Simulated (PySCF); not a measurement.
C4H11GaO.
SMILES: `CC(C)(C)[O][GaH2]`

Level of theory: TDDFT CAM-B3LYP/def2-SVPD, vertical, gas phase, core orbitals frozen in the response in PySCF. One conformer (not necessarily the lowest) at the PBE0-D3(BJ)/def2-SVP geometry, without solvent, vibrations or thermal averaging. Relativistic effects, spin–orbit coupling among them, are left out although an element past zinc is present. Torsions of this conformer, `[CH3:1][C:2]([CH3:3])([CH3:4])[O:5][GaH2:6]`: C1–C2–O5–Ga6 -122°.

Broadening: Gaussians 0.25 eV wide at half height, area fixed by f = 4.319×10⁻⁹ ∫ε dν̃. The cross-section is σ = 3.8235×10⁻²¹ ε cm², given in Mb (10⁻¹⁸ cm²). The width is an assumption, not a result. The curve ends short of the highest state used, and states not computed would add to its high-energy end.

E (eV), σ (Mb) and a bar:
```
     4.99       0.00 
     5.04       0.00 
     5.09       0.00 
     5.14       0.01 
     5.19       0.02 
     5.24       0.03 
     5.29       0.05 
     5.34       0.06 
     5.39       0.06 
     5.44       0.05 
     5.50       0.03 
     5.55       0.01 
     5.60       0.01 
     5.65       0.06 
     5.70       0.28 
     5.75       1.10 #
     5.80       3.47 ##
     5.85       8.76 #####
     5.90      17.73 ##########
     5.95      28.76 ################
     6.01      38.35 ######################
     6.06      38.20 #####################
     6.11      30.53 #################
     6.16      19.68 ###########
     6.21      10.40 ######
     6.26       4.77 ###
     6.31       2.21 #
     6.36       1.22 #
     6.41       0.77 
     6.46       0.46 
     6.52       0.20 
     6.57       0.08 
     6.62       0.02 
     6.67       0.01 
     6.72       0.00 
     6.77       0.00 
     6.82       0.02 
     6.87       0.10 
     6.92       0.43 
     6.97       1.55 #
     7.03       5.50 ###
     7.08      12.76 #######
     7.13      24.39 ##############
     7.18      38.45 ######################
     7.23      49.94 ############################
     7.28      53.37 ##############################
     7.33      46.93 ##########################
     7.38      34.36 ###################
     7.43      22.24 #############
     7.48      15.48 #########
     7.53      14.87 ########
     7.59      18.44 ##########
     7.64      20.81 ############
     7.69      20.23 ###########
     7.74      16.72 #########
     7.79      11.72 #######
```

**Question.** Locate the maxima and give the states behind the curve.

**Answer.** 231 nm (5.36 eV), ε about 17, made up of S1 (100%); 205 nm (6.03 eV), ε about 10000, made up of S2 (100%); 171 nm (7.27 eV), ε about 14000, made up of S4 (28%) and S5 (72%); 162 nm (7.66 eV), ε about 5500, made up of S6 (69%) and S7 (31%) (ε in L mol⁻¹ cm⁻¹; maxima over ε = 5, shares over 10%). The states used: S1 5.36 eV (f 0.0002); S2 6.03 eV (f 0.095); S3 6.33 eV (f 0.0022); S4 7.22 eV (f 0.041); S5 7.29 eV (f 0.096); S6 7.63 eV (f 0.036); S7 7.73 eV (f 0.020); S8 8.17 eV (f 0.010); S9 8.20 eV (f 0.010); S10 8.39 eV (f 0.021).

**Question.** On this curve, what absorbance would a 10⁻⁵ mol/L sample give at 193 nm over a 1 cm path?

**Answer.** 193 nm is 6.424 eV, where ε is about 180 L mol⁻¹ cm⁻¹, so A = ε c l ≈ 0.0018 (Beer–Lambert, with the gas-phase spectrum and the assumed width).

**Question.** What would ε be at 7.27 eV, the highest of these maxima, with half the width (0.125 eV)?

**Answer.** About 24100 L mol⁻¹ cm⁻¹ against 14000, a factor of about 1.7; a lone state at its own centre would give exactly 2.

**Question.** Coming from long wavelengths, where does ε first pass 100 L mol⁻¹ cm⁻¹?

**Answer.** At about 217 nm (5.71 eV), 0.35 eV above S1.

The vertical ionisation energy (ΔSCF) is 9.83 eV, 1.44 eV above S10.

Run time: the TDDFT CAM-B3LYP/def2-SVPD run behind this (17 atoms in its input) took 6.5 min (wall time) on one thread (processor not recorded).
